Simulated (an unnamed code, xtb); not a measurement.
C3H5FN2Si: which of two isomers lies lower

Structure I: `Fc1cn([SiH3])cn1`, a singlet. Structure II: `Fc1cncn1[SiH3]`, a singlet. Both are isolated molecules in the gas phase, relaxed with PBE-D3(BJ)/def2-SVP.

Energies in hartree; the thermal terms are from GFN2-xTB frequencies at re-optimised GFN2-xTB minima (ideal gas, soft modes damped towards free rotors, one conformer each, 298.15 K, 1 atm) and include the zero-point energy:

|  | I | II |
| --- | --- | --- |
| E, CCSD(T)/def2-SVP | −614.508893 | −614.503859 |
| E, MP2/def2-SVP | −614.431671 | −614.426271 |
| E, MP2/def2-TZVPP | −615.160966 | −615.154770 |
| zero-point energy | 0.075375 | 0.075388 |
| H(298 K) − E | 0.083588 | 0.083632 |
| G(298 K) − E | 0.043499 | 0.043478 |

Problem. Correct the CCSD(T) difference for the basis set by the MP2 change, then work out ΔE, ΔE₀, ΔH and ΔG for I → II in kJ/mol (1 Eh = 2625.50 kJ/mol) and the equilibrium ratio [II]/[I].

Solution. 1. Differences II − I: CCSD(T) +0.005034, MP2 in the small set +0.005400, MP2 in the large set +0.006196 Eh.
2. ΔE = +0.005034 + (+0.006196 − (+0.005400)) = +0.005830 Eh = +15.31 kJ/mol.
3. ΔE₀ = ΔE + ΔZPE = +0.005830 + (+0.000013) Eh = +15.34 kJ/mol.
4. ΔH = ΔE + (+0.000044) Eh = +15.42 kJ/mol.
5. ΔG = ΔE + (−0.000021) Eh = +15.25 kJ/mol, so ΔS = (ΔH − ΔG)/T = +0.6 J/(mol K).
6. kT = 0.9442 mEh, so K = [II]/[I] = exp(−ΔG/kT) = exp(−6.15) ≈ 0.0021.

Structure I is favoured at this temperature. An error of 4 kJ/mol in ΔG would change K by a factor of 5. GFN2-xTB, HF/STO-3G found them nearly level. Mirror images and further conformers aren't counted.

As drawn, both hold the same kinds of bond in the same numbers.

Other levels gave ΔE = −1.0 (GFN2-xTB); +0.8 (HF/STO-3G, GFN2-xTB geometries); +15.9 (r2SCAN-D4/def2-SVP, GFN2-xTB geometries); +15.1 (PBE-D3(BJ)/def2-SVP); +13.9 (HF/def2-SVP); +14.2 (MP2/def2-SVP); +13.2 (CCSD(T)/def2-SVP) kJ/mol. The correlated steps freeze 11 core orbitals. Programs: unnamed code, xtb 6.7.1.

Wall time of the runs with 12 atoms in the input: unnamed code (10 runs), 0.38 to 23 s each. They ran on 2 threads of Intel Xeon Platinum 8259CL (Skylake/Cascade Lake). The hosts were shared, and the unnamed code was a development build.
